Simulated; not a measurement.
The aim was a calculation of ClO$_{2}$W, charge +1, singlet, at a GFN2-xTB geometry (such geometries of metal compounds can be far from the true shape) (the multiplicity is a formal guess) (core potentials on W) with BLYP/def2-SVP run with an electronic-structure code.

The program was given this input:
Input:
```yaml
crystal:
  periodic: [false, false, false]
  atoms:
    - {symbol: W, position_ang: [0.18341371, 0.00795927, 0.24191020]}
    - {symbol: O, position_ang: [1.44790089, -0.79847499, -0.57203555]}
    - {symbol: O, position_ang: [-0.79540581, -1.06509520, 1.13758770]}
    - {symbol: Cl, position_ang: [-1.10544559, 0.84232796, -1.31916307]}
basis:
  gaussian:
    orbitals: def2-SVP
hamiltonian:
  xc: blyp
total_charge: 1
accuracy: tight
```

What the program printed (banner, timings and long lists left out):

```
Error: YAML parse error: error: line 14 column 1: unknown variant `tight`, expected one of low, medium, high
  --> <input>:14:1
   |
12 |   xc: blyp
13 | total_charge: 1
14 | accuracy: tight
   | ^ unknown variant `tight`, expected one of low, medium, high
```

Question: Diagnose this run.

Answer: accuracy has a value that isn't offered. The program stops before any SCF cycle: `Error: YAML parse error: error: line 14 column 1: unknown variant 'tight', expected one of low, medium, high`. Mend: low, medium or high.
```diff
 total_charge: 1
-accuracy: tight
```
The mended run converges to -677.25189 Eh.
